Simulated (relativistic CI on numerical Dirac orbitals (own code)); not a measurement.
## Forbidden transitions in Rn XX

Calculated at this level of theory: Dirac-Coulomb-Breit CI, KLI orbitals optimised for each configuration, model QED (radiative potential, 1s self-energy scaled to tabulated hydrogen-like ionisation energies), unscaled Slater integrals (own radial code, finite nucleus).

CI space (outside the closed core [Kr] 4d10): 4f¹⁴5s²5p⁵, 4f¹⁴5s5p⁶, 4f¹⁴5s²5p⁴5d, 4f¹⁴5s5p⁵5d, 4f¹⁴5s²5p⁴5f, 4f¹³5s²5p⁶, 4f¹⁴5s5p⁵5f, 4f¹⁴5s²5p⁴5g, 4f¹⁴5s²5p⁴6s, 4f¹⁴5p⁶5d, 4f¹⁴5s5p⁴5d², 4f¹⁴5s5p⁵5g, 4f¹⁴5p⁵5d², 4f¹⁴5p⁴5d³, 4f¹⁴5p⁴5d²5f, 4f¹³5p⁶5d². Double excitations out of closed p, d and f shells are left out; levels of such configurations are missing from the list, as are those of other unlisted configurations, and high levels can miss mixing partners. These lack a partner that the ground configuration has and come out too high: 4f¹⁴5s²5p⁴5g, 4f¹⁴5s²5p⁴6s.

```tsv
λ vac (Å)	Lower	Upper	Type	A (s⁻¹)	log gf
71.787	4f¹⁴5s²5p⁴5d ⁴F7/2 [6]	4f¹⁴5s5p⁴5d² ⁶F9/2 [96]	E2	8.80e+06	-4.17
89.049	4f¹⁴5s²5p⁵ ²P°3/2 [1]	4f¹³5s²5p⁶ ²F°7/2 [28]	E2	1.08e+06	-4.99
272.98	4f¹⁴5s²5p⁴5d ²F7/2 [9]	4f¹⁴5s²5p⁴5d ²F7/2 [26]	M1	7.16e+04	-5.19
276.61	4f¹⁴5s²5p⁴5d ⁴F9/2 [10]	4f¹⁴5s²5p⁴5d ²F7/2 [26]	E2	2.19e+04	-5.70
276.61	4f¹⁴5s²5p⁴5d ⁴F9/2 [10]	4f¹⁴5s²5p⁴5d ²F7/2 [26]	M1	2.05e+05	-4.73
277.98	4f¹⁴5s²5p⁴5d ⁴D5/2 [5]	4f¹⁴5s²5p⁴5d ⁴D7/2 [19]	M1	1.46e+04	-5.87
297.19	4f¹⁴5s²5p⁴5d ⁴D5/2 [5]	4f¹⁴5s²5p⁴5d ²G7/2 [18]	M1	3.69e+04	-5.41
297.38	4f¹⁴5s²5p⁴5d ²F7/2 [9]	4f¹⁴5s²5p⁴5d ²G9/2 [22]	E2	1.78e+04	-5.63
297.38	4f¹⁴5s²5p⁴5d ²F7/2 [9]	4f¹⁴5s²5p⁴5d ²G9/2 [22]	M1	5.30e+04	-5.15
301.69	4f¹⁴5s²5p⁴5d ⁴F9/2 [10]	4f¹⁴5s²5p⁴5d ²G9/2 [22]	E2	2.69e+04	-5.44
301.69	4f¹⁴5s²5p⁴5d ⁴F9/2 [10]	4f¹⁴5s²5p⁴5d ²G9/2 [22]	M1	2.39e+05	-4.49
309.31	4f¹⁴5s²5p⁴5d ⁴F7/2 [6]	4f¹⁴5s²5p⁴5d ²G7/2 [18]	E2	2.61e+04	-5.52
309.31	4f¹⁴5s²5p⁴5d ⁴F7/2 [6]	4f¹⁴5s²5p⁴5d ²G7/2 [18]	M1	2.26e+05	-4.59
312.38	4f¹⁴5s²5p⁵ ²P°3/2 [1]	4f¹⁴5s²5p⁵ ²P°1/2 [2]	E2	5.94e+04	-5.76
312.38	4f¹⁴5s²5p⁵ ²P°3/2 [1]	4f¹⁴5s²5p⁵ ²P°1/2 [2]	M1	5.64e+05	-4.78
323.89	4f¹⁴5s²5p⁴5d ²F7/2 [9]	4f¹⁴5s²5p⁴5d ⁴D7/2 [19]	M1	1.51e+05	-4.72
328.49	4f¹⁴5s²5p⁴5d ²D5/2 [11]	4f¹⁴5s²5p⁴5d ²F7/2 [26]	M1	5.16e+04	-5.18
329.01	4f¹⁴5s²5p⁴5d ⁴F9/2 [10]	4f¹⁴5s²5p⁴5d ⁴D7/2 [19]	M1	2.30e+05	-4.52
405.13	4f¹⁴5s²5p⁴5d ²D5/2 [11]	4f¹⁴5s²5p⁴5d ⁴D7/2 [19]	M1	3.31e+04	-5.19
471.65	4f¹⁴5s²5p⁴5d ²D5/2 [13]	4f¹⁴5s²5p⁴5d ⁴D7/2 [19]	M1	8.99e+04	-4.62
```

Terms are leading LS components. Brackets give the number of a level in order of energy, since labels repeat. The list gives strong lines, with weight on those to low levels, among the lowest 200 of 1912 levels, so that lines to higher ones, which can be the strongest, are missing. Levels whose partners in the same complex of configurations lie outside the list can be far off, and so can their lines. Rates are taken at the computed energies, electric ones in the length gauge.

At this charge energies of transitions that change n are usually good to better than 1 %, and those within a shell (Δn = 0) to a few per cent.

LS names give the leading component of a level, which can be under half, so a name can repeat, a term be missing and a line seem to break the LS rules.

The run behind this took 2.5 s (wall time) on one thread of Intel Xeon Platinum 8375C (Ice Lake). The host was shared with other jobs.
